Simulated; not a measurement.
hydrogen fluoride (hydrogen fluoride), singlet, at a GFN2-xTB geometry.

The program was given this input:
Input:
```yaml
crystal:
  periodic: [false, false, false]
  atoms:
    - {symbol: F, position_ang: [-0.00000000, -0.00000000, -0.09325170]}
    - {symbol: H, position_ang: [0.00000000, 0.00000000, 0.83926531]}
basis:
  gaussian:
    orbitals: def2-QZVPP.json
magnetization: {spin_polarized: false}
correlation: {method: mp2}
```
The basis file holds def2-QZVPP in the JSON format of the Basis Set Exchange.

Problem. Give the total energy at the level MP2/def2-QZVPP.

Solution. -100.3667 Eh

Problem. What is the computed MP2 correlation energy (MP2/def2-QZVPP)?

Solution. -0.2975 Eh

Problem. What is the computed number of basis functions (MP2/def2-QZVPP)?

Solution. 87
